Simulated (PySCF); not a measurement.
One group Y is varied and pulled off as a radical: Y-Sn(OCH3)3. Gas-phase values, no solvent. Each species was relaxed from one start; no search for lower structures was made at this level. In the def2 sets, heavy atoms carry core potentials. Strings in code marks are SMILES.

Quantity: electronic energy of homolysis of the metal–ligand bond (relaxed doublet parts, no counterpoise, zero-point or spin–orbit term), in kcal/mol. In def2-SVP and cc-pVDZ the basis set superposition error makes bonds too strong.

Fragment left after the loss: `C[O][Sn]([O]C)[O]C` (neutral, multiplicity 2). Bound species: cyclopentyl: `C[O][Sn]([O]C)([O]C)[CH]1CCCC1` (neutral, multiplicity 1), with this geometry (Å):

```xyz
30

C     -1.8014     1.4494     2.1058
O     -0.6373     0.9842     1.4802
Sn    -0.6731    -0.2253    -0.0847
O     -2.3188    -1.2884     0.2478
C     -2.9795    -1.9569    -0.7890
O     -1.0393     0.8180    -1.7373
C     -2.0007     1.8337    -1.7550
C      1.2622    -1.1287    -0.2457
C      2.1638    -0.2356    -1.1237
C      2.9123     0.6237    -0.1098
C      3.2298    -0.3687     1.0045
C      1.9432    -1.1953     1.1498
H     -1.5591     1.7318     3.1450
H     -2.6052     0.6918     2.1417
H     -2.2107     2.3488     1.6062
H     -3.9826    -2.2525    -0.4366
H     -2.4569    -2.8830    -1.1011
H     -3.1155    -1.3333    -1.6933
H     -1.7466     2.6748    -1.0813
H     -3.0121     1.4783    -1.4753
H     -2.0690     2.2412    -2.7784
H      1.1028    -2.1218    -0.6891
H      1.6142     0.3483    -1.8776
H      2.8818    -0.8741    -1.6670
H      3.8030     1.1124    -0.5321
H      2.2492     1.4196     0.2744
H      3.5282     0.1125     1.9476
H      4.0657    -1.0159     0.6896
H      1.3098    -0.7540     1.9348
H      2.1419    -2.2349     1.4501
```

Question: Estimate the electronic energy of homolysis of the metal–ligand bond (relaxed doublet parts, no counterpoise, zero-point or spin–orbit term) that PBE0-D3(BJ)/def2-SVP (PySCF) returns for this input.

Answer: 58.7 kcal/mol.
